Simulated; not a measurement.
Species: Sn4+. Configuration: [Ar] 3d10 4s2 4p5 4d10 4f1 (not the ground configuration). Calculated with a radial shooting solver on a logarithmic mesh with Libxc functionals: Dirac Kohn-Sham, PBE, spin-unpolarised, spherical densities, finite nucleus; open shells are shared between the two j in proportion to 2j + 1; Fermi nuclear charge, rms radius 4.6519 fm.

Unscreened Slater integrals over Kohn-Sham orbitals (hartree). Large and small components are both included.

\begin{tabular}{lr}
integral & value \\ \hline
F0(4f7/2,4f7/2) & 0.36002 \\
F2(4f7/2,4f7/2) & 0.16621 \\
F4(4f7/2,4f7/2) & 0.10369 \\
F6(4f7/2,4f7/2) & 0.074497 \\
F0(4f7/2,4f5/2) & 0.36049 \\
F2(4f7/2,4f5/2) & 0.16634 \\
F4(4f7/2,4f5/2) & 0.10375 \\
G2(4f7/2,4f5/2) & 0.16630 \\
G4(4f7/2,4f5/2) & 0.10373 \\
G6(4f7/2,4f5/2) & 0.074520 \\
F0(4f7/2,4d5/2) & 0.47752 \\
F2(4f7/2,4d5/2) & 0.16256 \\
F4(4f7/2,4d5/2) & 0.090830 \\
G1(4f7/2,4d5/2) & 0.16637 \\
G3(4f7/2,4d5/2) & 0.097755 \\
G5(4f7/2,4d5/2) & 0.067369 \\
F0(4f7/2,4d3/2) & 0.47835 \\
F2(4f7/2,4d3/2) & 0.16152 \\
G3(4f7/2,4d3/2) & 0.096640 \\
G5(4f7/2,4d3/2) & 0.066599 \\
F0(4f5/2,4f5/2) & 0.36096 \\
F2(4f5/2,4f5/2) & 0.16647 \\
F4(4f5/2,4f5/2) & 0.10382 \\
F0(4f5/2,4d5/2) & 0.47876 \\
F2(4f5/2,4d5/2) & 0.16341 \\
F4(4f5/2,4d5/2) & 0.091404 \\
G1(4f5/2,4d5/2) & 0.16749 \\
G3(4f5/2,4d5/2) & 0.098415 \\
G5(4f5/2,4d5/2) & 0.067825 \\
F0(4f5/2,4d3/2) & 0.47960 \\
F2(4f5/2,4d3/2) & 0.16237 \\
G1(4f5/2,4d3/2) & 0.16577 \\
G3(4f5/2,4d3/2) & 0.097388 \\
F0(4d5/2,4d5/2) & 0.86551 \\
F2(4d5/2,4d5/2) & 0.43844 \\
F4(4d5/2,4d5/2) & 0.29027 \\
F0(4d5/2,4d3/2) & 0.87013 \\
F2(4d5/2,4d3/2) & 0.44066 \\
G2(4d5/2,4d3/2) & 0.44032 \\
G4(4d5/2,4d3/2) & 0.29154 \\
F0(4d3/2,4d3/2) & 0.87485 \\
F2(4d3/2,4d3/2) & 0.44300 \\
\end{tabular}

The run behind this took 0.12 s of wall time on one thread of Arm Neoverse V2. The host was shared, so the time is rough.
